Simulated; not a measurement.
Reactions of H2MgOS, SMILES `[OH][Mg][SH]`.

Program: an electronic-structure code. Geometries: PBE0-D4/def2-TZVP. ΔE: electronic, gas phase. CBS: MP2 limit from def2 TZ/QZ plus the TZ coupled-cluster correction, frozen cores. This one scheme is used for every species. DFT in def2-TZVPP. For Br, Ge, Mg outer-core shells are correlated without core-valence functions, which leaves a few kJ/mol of doubt a bond. Scalar relativity is left out up to krypton. Each species was taken in one conformer, which may not be the lowest.

```csv
reaction,ωB97M-V (kJ/mol),HF/CBS(def2) (kJ/mol)
`[OH][Mg][SH]` + CH₃OH → `C[O][Mg][SH]` + H₂O,2,1
`[OH][Mg][SH]` + `COB(O)Br` → `[OH][Mg][OH]` + `COB(S)Br`,83,103
`[OH][Mg][SH]` + `[OH][Al]([OH])[Br]` → `[OH][Mg][Br]` + `[OH][Al]([OH])[SH]`,-25,-31
`[OH][Mg][SH]` + `CSC(C)C` → `C[S][Mg][OH]` + `CC(C)S`,27,21
`[OH][Mg][SH]` + `[OH][Ge][F]` → `[F][Mg][SH]` + `[OH][Ge][OH]`,-14,-14
```

(1) Give the CCSD(T)/CBS values in the same order. (An estimate is asked.)

Largest T1 diagnostic: 0.015, for `[OH][Ge][F]`.

Answers

(1) The calculation gave: -2, 75, -24, 26, -17 kJ/mol.

Wall-clock times of runs on species here (3 to 15 atoms): PBE0-D4/def2-TZVPP single point (16 runs), 0.2 to 6.5 s each; PBE0-D4/def2-TZVP vibrational analysis (15 runs), 0.8 s to 4.4 min each. They ran on 2 to 4 threads of Arm Neoverse V1 or Arm Neoverse V2 (where recorded). Some hosts were shared with other jobs. The program was a development build.
